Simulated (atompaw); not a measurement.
**cadmium (Cd): PAW (atompaw) pseudisation with PBE, scalar-relativistic reference atom.**

```json
{
 "Element": "Cd (Z = 48)",
 "Generator": "atompaw 4.2.0.5",
 "Type": "PAW",
 "Functional": "PBE",
 "Relativity": "scalar-relativistic",
 "Frozen core": "[Kr]",
 "Valence charge": "12",
 "Reference configuration": "4d10 5s1 5p0 (charge +1)",
 "Partial waves": "5s (bound): rc 2.35 bohr; 5s channel at -0.65 Ry: rc 2.60 bohr; 5p (bound, empty): rc 2.60 bohr; 5p channel at 0.6 Ry: rc 2.60 bohr; 4d (bound): rc 1.25 bohr; 4d channel at -0.7 Ry: rc 2.60 bohr",
 "Local potential": "ultrasoft scheme with l = 3 at -0.5 Ry, radius 2.55 bohr",
 "Core correction": "smooth core density matched at 1.35 bohr",
 "Augmentation charge": "sinc compensation charge, radius 2.15 bohr; PAW radius 2.60 bohr; waves and projectors: custom polynom2 7 10 vanderbiltortho"
}
```

All-electron outer shells of the reference configuration (PBE, scalar-relativistic, ld1.x):

```tsv
shell	level (eV)	outermost node (bohr)	outermost maximum (bohr)
4p	-75.82	0.43	0.84
4d	-20.51	0.42	0.98
5s	-13.06	1.06	2.23
5p	-7.37	1.19	2.83
```

Question: Does the generator finish with these settings?

Answer: Yes, a potential is produced.

Question: Estimate the cutoffs (Ry, on a coarse ladder) from which the occupation-weighted sum of valence levels, in a spherical-Bessel basis at the reference potential, stays within 10 and 1 mRy of its value at 400 Ry.

Answer: over 300 Ry and over 300 Ry.

Question: What does a ghost test show?

Answer: No extra level below or beside the all-electron valence levels (s, p, d, f tested).

Question: Is the overlap operator S = 1 + Σ q|β⟩⟨β| positive definite (Bessel basis up to 400 Ry)?

Answer: Yes: its lowest eigenvalue is 0.26 (d channel).

Question: Which valence shell sets the plane-wave cutoff?

Answer: 4d: its level needs over 300 Ry to come within 1 mRy, against 8 Ry for 5s.

Time and hardware: the atompaw run behind this took 2.3 s (wall time) on one thread (processor not recorded).
